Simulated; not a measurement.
Reaction (ligand exchange at the In–O bond): `C[S][AlH][O][InH2]` + `CC(C)(C)N` → `CC(C)(C)[NH][InH2]` + `C[S][AlH][OH]`

Calculated with an electronic-structure code (gas phase, PBE0-D4/def2-TZVP geometries, no zero-point term in ΔE). CCSD(T)/CBS adds triple-zeta CCSD(T) − MP2 to the extrapolated MP2 energy (def2 sets, frozen cores). DFT in def2-TZVPP. B3LYP here is the variant with VWN-RPA as its local correlation; programs differ in this. Elements past krypton have def2 core potentials. For In outer-core shells are correlated without core-valence functions, which leaves a few kJ/mol of doubt a bond. Each species was taken in one conformer, which may not be the lowest.

`C[S][AlH][O][InH2]`:

Z-matrix (Å, degrees):
```
C
S 1 1.822
H 1 1.089 2 109.0
H 1 1.089 2 111.1 3 -120.6
H 1 1.089 2 108.8 3 119.0
Al 2 2.177 1 102.0 3 118.9
O 6 1.672 2 120.0 1 -0.1
H 6 1.580 2 117.6 1 179.7
In 7 1.976 6 164.6 2 -175.4
H 9 1.708 7 112.3 6 -100.8
H 9 1.708 7 112.5 6 80.2
```

`CC(C)(C)N`:

Z-matrix (Å, degrees):
```
C
C 1 1.523
H 1 1.092 2 111.0
H 1 1.092 2 110.3 3 -120.7
H 1 1.094 2 110.8 3 119.7
C 2 1.523 1 110.0 3 61.6
C 2 1.530 1 109.8 3 -59.2
N 2 1.464 1 107.4 3 178.2
H 6 1.092 2 110.3 1 59.1
H 6 1.094 2 110.8 1 178.8
H 6 1.092 2 111.0 1 -61.6
H 7 1.094 2 110.6 1 -179.3
H 7 1.094 2 111.7 1 60.5
H 7 1.094 2 110.6 1 -59.7
H 8 1.014 2 110.0 1 179.4
H 8 1.014 2 110.0 1 62.3
```

`CC(C)(C)[NH][InH2]`:

Z-matrix (Å, degrees):
```
C
C 1 1.531
H 1 1.092 2 110.2
H 1 1.094 2 110.5 3 -119.3
H 1 1.094 2 111.5 3 120.7
C 2 1.530 1 109.2 3 -179.3
C 2 1.520 1 109.3 3 -59.8
N 2 1.453 1 109.6 3 60.5
H 6 1.092 2 110.3 1 179.3
H 6 1.094 2 110.5 1 -61.4
H 6 1.094 2 111.5 1 58.5
H 7 1.093 2 111.0 1 -179.6
H 7 1.092 2 110.5 1 -59.8
H 7 1.093 2 111.1 1 60.0
In 8 2.015 2 133.6 1 -119.8
H 8 1.011 2 110.9 1 60.0
H 15 1.708 8 119.7 2 -0.2
H 15 1.716 8 111.3 2 179.9
```

`C[S][AlH][OH]`:

Z-matrix (Å, degrees):
```
C
S 1 1.823
H 1 1.090 2 111.8
H 1 1.089 2 108.8 3 120.5
H 1 1.089 2 108.7 3 -120.4
Al 2 2.172 1 100.3 3 -0.7
O 6 1.690 2 120.9 1 180.0
H 6 1.575 2 120.1 1 -0.1
H 7 0.955 6 125.0 2 -0.1
```

CCSD(T)/CBS gives +7.3 kcal/mol.

Question: Another level gave +7.4 kcal/mol. Which?
A. B3LYP/def2-TZVPP
B. LDA (SPW92)/def2-TZVPP
C. PBE0-D4/def2-TZVPP
D. r2SCAN0-D4/def2-TZVPP

Answer: C. PBE0-D4 7.4, r2SCAN0-D4 8.5, LDA (SPW92) 4.5, B3LYP 9.8 kcal/mol.

Largest T1 diagnostic among the species: 0.015.

At CCSD(T), def2-SVP lies +2.7 kcal/mol from the extrapolated value and def2-TZVPP +0.0 kcal/mol. The D4 term adds −1.6 kcal/mol with B3LYP and −0.8 kcal/mol with PBE0; it sums over pairs of atoms, weighted by their polarisabilities, and B3LYP, whose exchange is more repulsive, gets the larger term. From BLYP to BHLYP (50 % exact exchange), in def2-TZVPP and without D4, ΔE moves by +1.2 kcal/mol.

CCSD(T)/CBS has its own doubt, a few kJ/mol and more with outer-core shells, so smaller differences from it don't rank the levels.

Wall-clock times of runs on species here (9 to 18 atoms): PBE0-D4/def2-TZVPP single point (4 runs), 3.6 to 6.5 s each on 2 to 4 threads, plus one NVIDIA H100 GPU for one of the runs; CCSD(T)/def2-SVP single point (4 runs), 3.2 to 10 s each on 2 to 4 threads, plus one NVIDIA H100 GPU for one of the runs; r2SCAN0-D4/def2-TZVPP single point (4 runs), 5.5 to 8 s each on 2 to 4 threads, plus one NVIDIA H100 GPU for one of the runs; PBE0-D4/def2-TZVP relaxation (4 runs), 26 s to 3.1 min each on 2 to 4 threads, plus one NVIDIA H100 GPU for one of the runs; CCSD(T)/def2-TZVPP single point (4 runs), 15 s to 10 min each on 2 to 4 threads, plus one NVIDIA H100 GPU for one of the runs; PBE0-D4/def2-TZVP vibrational analysis (3 runs), 2.5 to 5.1 min each on 2 to 4 threads. They ran on Arm Neoverse V1 or Intel Xeon at 2.6 GHz (where recorded). Some hosts and some GPUs were shared with other jobs. The program was a development build.
